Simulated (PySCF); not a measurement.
C7H8O2S.
Atom-mapped SMILES: `[CH3:1][S:2](=[O:3])(=[O:4])[c:5]1[cH:6][cH:7][cH:8][cH:9][cH:10]1`

Cartesian coordinates in Å at the GFN2-xTB level; atoms count from 1:
```
atom  x, y, z in Å
C1     2.491    0.742    0.706
S2     1.720   -0.861    0.320
O3     2.337   -1.376   -0.872
O4     1.750   -1.671    1.507
C5     0.020   -0.416   -0.044
C6    -0.326   -0.096   -1.342
C7    -1.631    0.279   -1.619
C8    -2.565    0.329   -0.596
C9    -2.206   -0.001    0.702
C10   -0.902   -0.377    0.982
H11    1.978    1.168    1.558
H12    3.531    0.556    0.941
H13    2.404    1.375   -0.167
H14    0.425   -0.163   -2.114
H15   -1.920    0.528   -2.628
H16   -3.583    0.619   -0.813
H17   -2.942    0.030    1.491
H18   -0.590   -0.657    1.976
```

NICS = −σ at a ghost point: NICS(0) at the centroid of the ring atoms, NICS(1) 1 Å to either side along the normal of their mean plane, zz for the tensor component along that normal. Level: GIAO PBE0/pcSseg-1 (PySCF, non-relativistic, gas phase) on the GFN2-xTB geometry, one conformer.

Ring bond lengths (Å), with Mayer bond orders in brackets: C5–C6 1.381 (1.38), C6–C7 1.385 (1.42), C7–C8 1.386 (1.43), C8–C9 1.386 (1.43), C9–C10 1.385 (1.42), C10–C5 1.381 (1.38).

**Question.** Give the NICS values of each ring in ppm.

**Answer.** 
```
              ring                                              type  NICS(0)  NICS(1), two faces  NICS(1)zz, two faces  rms pucker (Å)  centre to ring atoms, mean (Å)
C5–C6–C7–C8–C9–C10  6-membered carbocycle; formal bonds all aromatic     -9.4       -11.8 / -11.8         -29.0 / -29.5            0.00                            1.38
```

**Question.** What can be read from them?

**Answer.** 
- C5–C6–C7–C8–C9–C10: mean NICS(1)zz -29.3 ppm, shielded, aromatic by this magnetic criterion (flat ring, no four-coordinate atom).

**Question.** And the bond-length index? HOMA = 1 − mean of α(R − Ropt)² over the ring bonds, with Krygowski's 1993 parameters (CC: Ropt 1.388 Å, α 257.7 Å⁻²).

**Answer.** 
- C5–C6–C7–C8–C9–C10: HOMA 0.99 = 1 − EN − GEO, with mean bond length 1.384 Å, EN = α(Ropt − mean)² = 0.004 and GEO = α × variance = 0.002. The geometric and the magnetic index point the same way.

**Question.** What field does 7.05 T along the ring normal induce along that normal at the first NICS(1) probe listed for ring C5–C6–C7–C8–C9–C10, 1 Å off the ring?

**Answer.** NICSzz × B0 = -29.0 ppm × 7.05 T = -204 μT, against the applied field.

**Question.** How shielded are the nuclei of the rings and their hydrogens (means over atoms taken as equivalent)?

**Answer.** 
```tsv
atoms	environment	σ isotropic (ppm)	principal values of the symmetric part, first atom (ppm)
C5	substituted aromatic carbon	37.1	-41.9, 19.7, 133.5
C6 (×2)	aromatic CH carbon	53.9	-47.8, 27.4, 182.0
C7 (×2)	aromatic CH carbon	52.4	-56.0, 34.4, 178.8
C8	aromatic CH carbon	48.0	-64.7, 28.9, 179.7
H14 (×2)	aromatic hydrogen	23.55	19.2, 22.5, 28.9
H15 (×2)	aromatic hydrogen	23.87	20.2, 24.5, 26.9
H16	aromatic hydrogen	23.82	20.5, 24.3, 26.7
```

Time and hardware: the PBE0/pcSseg-1 NMR shielding run behind this (18 atoms in its input) needed 48 s (wall time) on one thread (processor not recorded).
